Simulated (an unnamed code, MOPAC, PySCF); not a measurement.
The same groups moved round the core (propene amino). All species are isolated molecules in the gas phase. One relaxed conformer stands for each flexible species; it need not be the lowest. Strings in code marks are SMILES.

Quantity: electronic energy of isomers of C3H7N relative to `C=C(C)N`, in kcal/mol. Semi-empirical values (MOPAC) are differences of heats of formation.

Level 1: frozen-core MP2/cc-pVTZ // r2SCAN-D4/def2-TZVP (unnamed code)
Level 2: PBE/6-31G* // r2SCAN-D4/def2-TZVP (PySCF)
Level 3: PM3 // r2SCAN-D4/def2-TZVP (MOPAC)
Level 4: PM6 // r2SCAN-D4/def2-TZVP (MOPAC)

```json
[
 {"species": "`C/C=C/N`", "level 2": "1.84", "level 3": "-0.51", "level 4": "2.93"},
 {"species": "`C=CCN`", "level 2": "10.4", "level 3": "7.68", "level 4": "10.9"},
 {"species": "`C/C=C\\N`", "level 2": "2.29", "level 3": "0.35", "level 4": "3.31"}
]
```

Question: What does level 1 give for each, and how far do the other levels lie from it on average?

Answer: 
- `C/C=C/N`: 3.53
- `C=CCN`: 9.72
- `C/C=C\N`: 3.21
Mean absolute difference from level 1, which has limits of its own, over these rows (drawn at random from the members that have all these levels): level 2 1.11 kcal/mol, level 3 2.98 kcal/mol, level 4 0.64 kcal/mol.
